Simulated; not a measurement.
Calculated with an electronic-structure code (gas phase, PBE0-D4/def2-TZVP geometries, no zero-point term in ΔE). CCSD(T)/CBS is the MP2 limit (def2-TZVPP, def2-QZVPP) plus CCSD(T) − MP2 in def2-TZVPP, frozen cores. DFT in def2-TZVPP. B3LYP here is the variant with VWN-RPA as its local correlation; programs differ in this. Each species was taken in one conformer, which may not be the lowest.

Consider the ligand exchange at a B–O bond: `CBO[SiH2][SiH3]` + `BNC` → `BN(C)BC` + `O[SiH2][SiH3]`.

```csv
level,ΔE (kJ/mol),difference from CCSD(T)/CBS
PBE-D4,49.0,4.5
r2SCAN-D4,49.7,5.2
B3LYP-D4,52.8,8.3
ωB97X-V,48.3,3.8
ωB97M-V,47.6,3.1
B2PLYP,49.2,4.7
PBE,48.6,4.1
r2SCAN,49.4,4.9
HF/def2-TZVPP,52.9,8.4
MP2/def2-TZVPP,42.3,-2.2
SCS-MP2/def2-TZVPP,44.8,0.3
CCSD/def2-TZVPP,46.6,2.1
HF/def2-QZVPP,53.0,8.5
MP2/def2-QZVPP,41.6,-2.9
SCS-MP2/def2-QZVPP,44.1,-0.4
HF/CBS(def2),53.1,8.6
CCSD(T)/CBS,44.5,0
```

Largest T1 diagnostic among the species: 0.013.

In def2-TZVPP, CCSD(T) changes the Hartree–Fock value by −7.0 kJ/mol (the triples alone add −0.7 kJ/mol) and MP2 changes it by −10.6 kJ/mol.

CCSD(T)/CBS has its own doubt, a few kJ/mol and more with outer-core shells, so smaller differences from it don't rank the levels.

Wall times of runs on species here (9 to 14 atoms): PBE-D4/def2-TZVPP single point (4 runs), 0.9 to 3.7 s each on 2 to 4 threads; CCSD(T)/def2-TZVPP single point (4 runs), 2.4 s to 18 min each on 2 to 4 threads, plus one NVIDIA H100 GPU for one of the runs. They ran on various AMD EPYC and Arm Neoverse processors. The hosts and some GPUs were shared with other jobs. The program was a development build.
